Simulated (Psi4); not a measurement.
Here is a job for Psi4.
```
memory 2 GB

molecule mol {
0 3
  C     0.003869    0.000665    0.101501
  H     0.000461    0.979088   -0.311393
  H    -0.023676   -0.983080   -0.297611
}

set basis def2-svp
set reference uks

energy('wb97x-v')
print_variables()
```

What does this run give for the total energy, dipole moment, number of basis functions, <S^2>, nuclear repulsion energy?


```json
{
  "total_energy": "-39.101025 Ha",
  "dipole_moment": "0.65 D",
  "number_of_basis_functions": "24",
  "<S^2>": "2.005",
  "nuclear_repulsion_energy": "6.2492 Eh"
}
```

These values belong to the state on which the SCF converged, which isn't shown to be the lowest.

Roughly what does it cost on one core?

roughly 24 core-seconds.
